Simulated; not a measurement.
Reactions of CH8GaNSi, SMILES `C[SiH](N)[GaH2]`.

Computed with an electronic-structure code on PBE0-D4/def2-TZVP structures; ΔE is electronic, products minus reactants. CCSD(T)/CBS adds triple-zeta CCSD(T) − MP2 to the extrapolated MP2 energy (def2 sets, frozen cores). This one scheme is used for every species. DFT in def2-TZVPP. Open shells (•) are unrestricted, without spin–orbit coupling. Elements past krypton have def2 core potentials. For Ga, Se, Sn outer-core shells are correlated without core-valence functions, which leaves a few kJ/mol of doubt a bond. Scalar relativity is left out up to krypton. One conformer a species, not always the lowest.

```tsv
reaction	PBE-D4 (kJ/mol)	HF/CBS(def2) (kJ/mol)	ωB97X-V (kJ/mol)
`C[SiH](N)[GaH2]` + H₂Se → `C[SiH](N)[SeH]` + `[GaH3]`	-56	-76	-66
`C[SiH](N)[GaH2]` + NH₃ → `C[SiH](N)N` + `[GaH3]`	-39	-79	-59
`C[SiH](N)[GaH2]` → `[CH2]` (triplet) + `N[SiH2][GaH2]`	485	324	486
`C[SiH](N)[GaH2]` → `[GaH3]` + `C[Si]N`	167	147	172
`C[SiH](N)[GaH2]` + H₂ → `C[SiH2][GaH2]` + NH₃	18	7	19
`C[SiH](N)[GaH2]` + `[OH][AlH2]` → `[AlH2][O][GaH2]` + `C[SiH2]N`	-59	-103	-79
`C[SiH](N)[GaH2]` → `[GaH2]`• + `C[SiH]N`•	277	196	297
`C[SiH](N)[GaH2]` + `O[SiH](S)Cl` → `S[SiH](Cl)[O][GaH2]` + `C[SiH2]N`	-69	-110	-89
`C[SiH](N)[GaH2]` + H₂Se → `[GaH2][SeH]` + `C[SiH2]N`	-102	-129	-110
`C[SiH](N)[GaH2]` + `[SnH4]` → `[GaH2][SnH3]` + `C[SiH2]N`	-40	-58	-44
```

Problem. Give the CCSD(T)/CBS values in the same order. (Estimate.)

Solution. The calculation gave: -65, -54, 479, 167, 21, -76, 304, -88, -113, -51 kJ/mol.

Largest T1 diagnostic: 0.015, for `[AlH2][O][GaH2]`.

Wall-clock times of runs on species here (2 to 12 atoms): PBE-D4/def2-TZVPP single point (21 runs), 0.1 to 4.4 s each; wB97X-V/def2-TZVPP single point (21 runs), 0.15 to 13 s each; PBE0-D4/def2-TZVP relaxation (21 runs), 0.15 s to 3 min each; PBE0-D4/def2-TZVP vibrational analysis (19 runs), 0.15 s to 3 min each. They ran on 2 to 4 threads of various AMD EPYC and Arm Neoverse processors (where recorded). Some hosts were shared, so the times are rough. The program was a development build.
